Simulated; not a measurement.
All-electron atom: Ho4+ in [Xe] 4f8 5f1 (not the ground configuration). Method: scalar-relativistic Kohn-Sham, r2SCAN, spin-polarised, spherical densities, finite nucleus; open shells are filled with parallel spins first (spin-orbit coupling, left out, can overturn this in heavy ions); meta-GGA in the generalised Kohn-Sham scheme; Fermi nuclear charge, rms radius 5.2022 fm; computed with a radial shooting solver on a logarithmic mesh with Libxc functionals.

Unscreened Slater integrals over Kohn-Sham orbitals (eV). They are taken over the spin-up orbitals.

integral,value
"F0(5f,5f)",7.3033
"F2(5f,5f)",3.9112
"F4(5f,5f)",2.5983
"F6(5f,5f)",1.9180
"F0(5f,4f)",9.5830
"F2(5f,4f)",1.2090
"F4(5f,4f)",0.46562
"F6(5f,4f)",0.28398
"G0(5f,4f)",0.40275
"G2(5f,4f)",0.41519
"G4(5f,4f)",0.30213
"G6(5f,4f)",0.22875
"F0(5f,5p)",9.1670
"F2(5f,5p)",2.5335
"G2(5f,5p)",1.0652
"G4(5f,5p)",0.73219
"F0(5f,5s)",9.2524
"G3(5f,5s)",0.52497
"F0(4f,4f)",35.496
"F2(4f,4f)",17.224
"F4(4f,4f)",10.880
"F6(4f,4f)",7.8484
"F0(4f,5p)",21.912
"F2(4f,5p)",7.4190
"G2(4f,5p)",3.3775
"G4(4f,5p)",2.7305
"F0(4f,5s)",24.148
"G3(4f,5s)",4.0250
"F0(5p,5p)",18.145
"F2(5p,5p)",9.8579
"F0(5p,5s)",19.184
"G1(5p,5s)",12.971
"F0(5s,5s)",20.493

Derived for the open shells (J is the average intra-shell exchange parameter used in DFT+U). 4f: F4/F2 = 0.632, F6/F2 = 0.456, J = (286 F2 + 195 F4 + 250 F6)/6435 = 1.400 eV. 5f: F4/F2 = 0.664, F6/F2 = 0.490, J = (286 F2 + 195 F4 + 250 F6)/6435 = 0.3271 eV.

Run time: the run behind this needed 0.29 s (wall time) on one thread (processor not recorded).
